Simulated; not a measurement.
Cost and result up the ladder for Ga(NH2tBu)Et3 (C10H26GaN) (38 atoms). Total charge 0; singlet. Geometry: PBE-D4/def2-SVP.

```xyz
38

Ga   -0.701    0.339    0.540
N     0.845   -1.044   -0.182
C     1.405   -1.140   -1.569
C     2.497   -2.225   -1.601
C     0.261   -1.508   -2.521
C     1.999    0.224   -1.941
H     1.616   -0.867    0.481
H     0.468   -1.964    0.093
H     3.326   -1.981   -0.905
H     2.930   -2.320   -2.617
H     2.087   -3.216   -1.317
H    -0.205   -2.475   -2.237
H    -0.530   -0.735   -2.512
H     0.642   -1.609   -3.556
H     1.223    1.012   -1.936
H     2.794    0.526   -1.227
H     2.451    0.181   -2.951
C     0.125    2.171    0.345
C    -0.533    3.182    1.296
H     0.033    2.528   -0.705
H     1.218    2.118    0.551
H    -0.097    4.203    1.221
H    -1.622    3.287    1.098
H    -0.438    2.871    2.359
C    -0.651   -0.376    2.436
C     0.688   -0.199    3.163
H    -0.967   -1.444    2.453
H    -1.449    0.162    2.996
H     0.670   -0.543    4.222
H     1.517   -0.768    2.679
H     1.013    0.864    3.176
C    -2.354   -0.126   -0.518
C    -3.631    0.344    0.198
H    -2.399   -1.227   -0.682
H    -2.303    0.330   -1.532
H    -4.562    0.095   -0.359
H    -3.728   -0.114    1.206
H    -3.637    1.444    0.352
```

The program on 4 threads of Arm Neoverse V1 on a shared host. Times are rough, and most runs start from the orbitals of an earlier one. PBE0-D4/def2-TZVP serves as the yardstick here, not as an exact answer. Differences are given only for rows in sets of like size (and for xTB, whose basis is part of the method), since another set adds its own error. Binding counts from free atoms at the same level (Ga doublet, N quartet, C triplet, H doublet; other spins of the atoms weren't run), without zero-point energy or a counterpoise term.

Correlated methods freeze 20 core orbitals; core or outer-core shells of Ga are correlated, in sets that lack core-valence functions. The rows differ in basis, and correlated rows in double-zeta sets carry the largest basis error.

Correlated methods converge slowly with the basis, most of all in double-zeta sets.

| level | functions | wall time | binding energy per atom (eV) | difference from PBE0-D4/def2-TZVP (eV) |
| --- | --- | --- | --- | --- |
| PBE-D4/def2-SVP | 316 | 11 s | 4.05 | – |
| PBE-D4/def2-TZVP | 545 | 20 s | 4.02 | 0.04 |
| PBE0-D4/def2-SVP | 316 | 22 s | 4.01 | – |
| MP2/def2-SVP | 316 | 25 s | 3.82 | – |
| r2SCAN-D4/def2-TZVP (with forces) | 545 | 43 s | 3.96 | -0.02 |
| PBE0-D4/def2-TZVP | 545 | 49 s | 3.97 | 0.00 |
